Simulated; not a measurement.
Results of a calculation; reference values are marked as such.
The nobelium ion No5+, configuration [Rn] 5f11.

Level of theory: Dirac Kohn-Sham, LDA (Slater exchange, Perdew-Wang correlation), spin-unpolarised, spherical densities, finite nucleus; open shells fill j = l - 1/2 first; Fermi nuclear charge, rms radius 5.9 fm (estimated from 0.836 A^(1/3) + 0.57 fm) (a radial shooting solver on a logarithmic mesh with Libxc functionals).

Energy parts (eV):
| part | energy |
|---|---|
| total | -999647.83 |
| kinetic | 1305155.10 |
| electron-nucleus | -2650373.28 |
| Hartree | 360883.53 |
| exchange-correlation | -15313.17 |

Orbitals (lengths in bohr, moments of r in powers of bohr; r(90%) holds 90 % of the orbital's charge):
orbital	occ.	eigenvalue (eV)	r(90%)
1s1/2	2	-149431.0	0.0218
2s1/2	2	-29126.95	0.0765
2p1/2	2	-28249.43	0.0654
2p3/2	4	-21770.46	0.0810
3s1/2	2	-7634.430	0.186
3p1/2	2	-7219.545	0.178
3p3/2	4	-5687.160	0.207
3d3/2	4	-5031.849	0.184
3d5/2	6	-4741.929	0.191
4s1/2	2	-2103.976	0.387
4p1/2	2	-1908.574	0.387
4p3/2	4	-1488.561	0.442
4d3/2	4	-1179.749	0.442
4d5/2	6	-1106.059	0.458
4f5/2	6	-698.7800	0.448
4f7/2	8	-678.0548	0.455
5s1/2	2	-540.1006	0.769
5p1/2	2	-457.8153	0.795
5p3/2	4	-346.0572	0.911
5d3/2	4	-225.2890	1.01
5d5/2	6	-208.7372	1.05
6s1/2	2	-127.4522	1.65
6p1/2	2	-101.1628	1.81
6p3/2	4	-80.9523	2.11
5f5/2	6	-73.6319	1.45
5f7/2	5	-70.9117	1.49

The highest occupied level is 5f7/2 at -70.912 eV. The electron density at the nucleus is 1.443e+07 e/bohr^3. The density falls to 0.001 e/bohr^3 at r = 2.99 bohr. For comparison, the ionisation energy in NIST's Atomic Spectra Database is 74 eV (theoretical). In exact Kohn-Sham theory the highest level is minus the ionisation energy, but local and semilocal functionals leave it too shallow, through self-interaction and a potential that decays too fast; potentials with the right tail come closer. Summed over all electrons, <r^2> = 40.75 bohr^2, which gives a Langevin (diamagnetic) susceptibility term of -32.3 x 10^-6 cm^3/mol.

Beside tabulated values, note that spin-unpolarised runs miss the spin-polarisation part of the exchange energy of open shells.

The calculation behind this needed 0.2 s (wall time) on one thread (processor not recorded).
